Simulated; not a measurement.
CH₇AlGeO, SMILES `[OH][AlH][CH2][GeH3]`. Total charge 0; spin multiplicity 1.

```xyz
11

O     0.755   -2.418   -0.439
Al    0.867   -0.806   -0.962
C     0.645    0.563    0.388
Ge   -1.220    1.057    0.716
H     0.828   -3.165   -1.030
H     1.114   -0.500   -2.499
H     1.059    0.226    1.343
H     1.172    1.475    0.092
H    -1.910    1.440   -0.610
H    -1.986   -0.131    1.327
H    -1.324    2.259    1.674
```

(1) List the harmonic frequencies (cm⁻¹, unscaled) at PBE0-D4/def2-TZVP. (Best estimate.)

(2) Is this a minimum?

(3) Give the ideal-gas thermochemistry at 298.15 K and 1 bar (rigid rotor, harmonic oscillator; point group C1, symmetry number 1).

(4) Rotational constants (cm⁻¹)?

Answers

(1) The calculation gave: 25, 72, 112, 207, 368, 458, 468, 496, 557, 624, 671, 704, 718, 841, 874, 884, 891, 980, 989, 1380, 1920, 2129, 2137, 2149, 3059, 3122, 3963.

(2) Yes, all 27 modes are real.

(3) Zero-point energy 184.2 kJ/mol; H(298) − E = 207.3 kJ/mol; entropy 375.4 J/(mol·K), of which translation 170.0, rotation 115.0, vibration 90.4; G(298) − E = 95.4 kJ/mol. Modes under 100 cm⁻¹ are hindered rotations or soft bends, so the harmonic entropy is rough.

(4) 0.306, 0.04317, 0.04094.

Wall times of runs on this molecule (11 atoms): PBE0-D4/def2-TZVP vibrational analysis, 2.1 min; PBE0-D4/def2-TZVP relaxation, 2.3 min. They ran on 4 threads of Arm Neoverse V2. The hosts were shared with other jobs. The program was a development build.
